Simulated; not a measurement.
All-electron atom: Nd XX in [Kr] 4d5 (the NIST ground configuration). Method: Dirac Kohn-Sham, PBE, spin-unpolarised, spherical densities, point nucleus; open shells are shared between the two j in proportion to 2j + 1; speed of light set to 171.295 atomic units (1.25 times the physical value, a model run); computed with a radial shooting solver on a logarithmic mesh with Libxc functionals.

Spin-orbit splittings of the eigenvalues, e(l+1/2) - e(l-1/2), with zeta = 2 splitting/(2l+1) and mean radii in bohr:

shell	occ.	splitting (eV)	zeta (eV)	<r> j=l-1/2	<r> j=l+1/2
2p	6	318.0	212.0	0.08700	0.09102
3p	6	63.90	42.60	0.2602	0.2678
3d	10	14.55	5.821	0.2388	0.2412
4p	6	16.20	10.80	0.5938	0.6071
4d	5	3.372	1.349	0.6196	0.6237

Run time: the run behind this took 0.15 s on one thread of Arm Neoverse N1. The host was shared, so the time is rough.
